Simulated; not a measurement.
Mc, 115 electrons, occupied as [Rn] 5f14 6d10 7s2 7p3 (a chosen configuration; the ground configuration is not known). Calculated with a radial shooting solver on a logarithmic mesh with Libxc functionals: scalar-relativistic Kohn-Sham, PBE, spin-unpolarised, spherical densities, point nucleus.

X-ray form factor f0, the Fourier transform of the density (f0(0) = 115):

sin(theta)/lambda (1/angstrom)  f0 (electrons)
0.05                                   113.322
0.1                                    109.152
0.15                                   103.918
0.2                                     98.448
0.25                                    93.080
0.3                                     87.965
0.4                                     78.759
0.5                                     70.963
0.6                                     64.381
0.8                                     53.931
1                                       46.095
1.25                                    38.918
1.5                                     33.682
2                                       25.937

The calculation behind this needed 2.6 s on one thread (processor not recorded).
